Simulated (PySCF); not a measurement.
Positional isomers: butadiene amino+boryl. Gas-phase values, no solvent. One relaxed conformer stands for each flexible species; it need not be the lowest. Strings in code marks are SMILES.

Level of theory: PBE-D3(BJ)/def2-TZVP // PBE0-D4/def2-TZVP (PySCF). All candidates: neutral, multiplicity 1. Excitations are Tamm–Dancoff values on a coarser integration grid. The basis has no diffuse functions, so Rydberg states are missing or too high.

| Item | Value |
|---|---|
| brightest of the four lowest singlets (TDA) | 5.15 eV |
| LUMO | -2.84 eV |
| T1 excitation (TDA) | 2.35 eV |

**Question.** Which member has these values?
A) `B/C=C/C(=C)N`
B) `B/C=C/C=C\N`
C) `B/C=C(\N)C=C`
D) `B/C=C/C=C/N`

**Answer.** C, `B/C=C(\N)C=C`. The others give `B/C=C/C=C\N`: 4.29 eV, -2.55 eV, 2.25 eV; `B/C=C/C(=C)N`: 5.20 eV, -3.07 eV, 2.07 eV; `B/C=C/C=C/N`: 4.57 eV, -2.32 eV, 2.41 eV
